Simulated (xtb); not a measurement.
Here is a job for xtb.
```
$ xtb mol.xyz --gfn 1 --chrg 0 --uhf 0 --json

# file mol.xyz
9

Si     1.58554558    -0.29465325     0.09305373
O     -0.00374610    -0.02898376    -0.03187953
Si    -1.58414102     0.30551525    -0.08108531
H      1.99636140    -0.92391127    -1.16028168
H      2.22242187     1.00620543     0.29041493
H      1.77723671    -1.17669751     1.24269936
H     -2.21375802    -0.47470673     0.98249776
H     -2.04757203    -0.09473461    -1.40797725
H     -1.72438507     1.74364671     0.14012516
```

Q: What dipole moment does GFN1-xTB (xtb 6.7.1) give?

A: 0.07 D. This holds for the input geometry, which comes from GFN2-xTB and has a nearly linear Si–O–Si link. The real disiloxane molecule is clearly bent, so this isn't its equilibrium dipole moment.

Q: Give the HOMO-LUMO gap at the level GFN1-xTB.

A: 7.07 eV

Q: What total energy does GFN1-xTB give?

A: -11.8212 Eh

Q: What are the computed Mulliken charges in atom order (GFN1-xTB)?

A: Si1 0.38, O2 -0.36, Si3 0.38, H4 -0.07, H5 -0.07, H6 -0.07, H7 -0.07, H8 -0.07, H9 -0.07
